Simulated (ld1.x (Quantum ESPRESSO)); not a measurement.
**iron: PAW pseudisation with LDA (PZ), scalar-relativistic reference atom.**

ld1.x (Quantum ESPRESSO) 7.5 input, shortened:

```
&input
   title='Fe', zed=26., rel=1, dft='PZ', iswitch=3,
   config='[Ar] 3d5 4s0 4p0'
 /
 &inputp
   pseudotype=3, lpaw=.true., tm=.true., lloc=-1, rcloc=1.15,
   nlcc=.true., new_core_ps=.true., rcore=0.75,
   which_augfun='PSQ', rmatch_augfun_nc=.true.
 /
6
3S  1  0   2.00   0.00  1.25  1.45  0.0
4S  2  0   0.00   0.00  1.25  1.45  0.0
3P  2  1   6.00   0.00  1.15  1.50  0.0
4P  3  1   0.00   0.00  1.15  1.50  0.0
3D  3  2   5.00   0.00  1.20  1.45  0.0
3D  3  2   0.00  -0.65  1.20  1.45  0.0
 &test
   configts(1)='3s2 3p6 3d5 4s0 4p0'
 /
```

All-electron outer shells of the reference configuration (LDA (PZ), scalar-relativistic, ld1.x):

```csv
shell,level (eV),outermost node (bohr),outermost maximum (bohr)
2p,-736.25,–,0.18
3s,-130.71,0.33,0.70
3p,-96.90,0.30,0.71
3d,-43.51,–,0.69
4s,-31.33,0.98,2.00
4p,-24.05,1.05,2.26
```

What the tests gave:

* Configuration tests: test run stopped at test 4 of 9 (negative rho)
* Lowest eigenvalue of the overlap operator: -20.78 (p channel); it is negative, so in a basis up to 400 Ry S is not positive definite and the file is unfit for use
* Density cutoff estimated by the generator: 300 Ry

The ghost test of this file was not conclusive. Its overlap operator is not positive definite in a basis up to 400 Ry (lowest eigenvalue p -20.78), so the file is unfit for use: the generalised eigenproblem breaks down once the basis is large enough, and its test numbers describe a broken file.

Generation and tests took about 1.4 s on one core of a shared server CPU.
